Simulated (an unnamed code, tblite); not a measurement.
Removing and adding an electron: `CN(C)c1cc(F)c(-c2cc(F)c(-c3cc(F)c(-c4cc(F)c(C#N)s4)s3)s2)s1`. Charge 0, multiplicity 1. Geometry: PBE-D4/def2-SVP. The unnamed code, gas phase; energy differences of separate SCF runs; the oxidised species was run as a doublet alone; the reduced species was run as a doublet alone.

The xTB rows come from tblite. Single mean-field runs in def2-TZVP are fitted with def2-universal-jkfit.

| level | −HOMO (eV) | vertical IE (eV) | −LUMO (eV) | vertical EA (eV) | HOMO–LUMO gap (eV) | IE − EA (eV) |
| --- | --- | --- | --- | --- | --- | --- |
| GFN1-xTB | 10.50 | 12.13 | 9.01 | 7.32 | 1.49 | 4.81 |
| GFN2-xTB | 9.99 | 11.63 | 8.61 | 6.97 | 1.38 | 4.65 |
| PBE-D4/def2-TZVP | 4.66 | 6.24 | 3.09 | 1.58 | 1.57 | 4.66 |
| PBE0-D4/def2-TZVP | 5.43 | 6.50 | 2.60 | 1.59 | 2.83 | 4.90 |
| r2SCAN0-D4/def2-TZVP | 5.53 | 6.51 | 2.61 | 1.64 | 2.92 | 4.87 |

Relaxing the reduced species (PBE-D4/def2-SVP) changes its energy by -0.09 eV at PBE-D4/def2-TZVP, so the adiabatic electron affinity to this nearest minimum is 1.67 eV. At PBE0-D4/def2-TZVP it is 1.58 eV.   Raw xTB energy differences between charge states are shifted by several eV; the methods need an empirical correction for them. Sets without diffuse functions give affinities that are too small.

The unnamed code was a development build.
